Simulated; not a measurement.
Rn52+, configuration [Ar] 3d10 4s2 4p4.

Calculated with a radial shooting solver on a logarithmic mesh with Libxc functionals: scalar-relativistic Kohn-Sham, exchange-only LDA, spin-polarised, spherical densities, point nucleus; open shells are filled with parallel spins first (spin-orbit coupling, left out, can overturn this in heavy ions).

Energy parts (eV):
part                   energy
total              -585042.88
kinetic             679162.28
electron-nucleus  -1363980.45
Hartree             107660.91
exchange             -7885.62

Orbitals (lengths in bohr, moments of r in powers of bohr):
orbital  occ.  eigenvalue (eV)      <r>  <1/r>
1s up       1        -101417.0  0.01504  109.4
1s down     1        -101414.1  0.01504  109.4
2s up       1        -20768.95  0.06317  25.76
2s down     1        -20767.19  0.06317  25.76
2p up       3        -18042.87  0.05792  22.20
2p down     3        -18040.52  0.05792  22.20
3s up       1        -7096.619   0.1608  9.684
3s down     1        -7093.985   0.1608  9.685
3p up       3        -6320.204   0.1628  8.674
3p down     3        -6317.290   0.1628  8.676
3d up       5        -5605.504   0.1469  8.108
3d down     5        -5602.860   0.1469  8.110
4s up       1        -3405.425   0.3202  4.722
4s down     1        -3395.031   0.3201  4.724
4p up       3        -3114.532   0.3317  4.333
4p down     1        -3104.117   0.3317  4.333

The highest occupied level is 4p down at -3104.1 eV. Summed over all electrons, <r^2> = 1.258 bohr^2, which gives a Langevin (diamagnetic) susceptibility term of -0.996 x 10^-6 cm^3/mol.

Time and hardware: the calculation behind this took 0.18 s on one thread (processor not recorded).
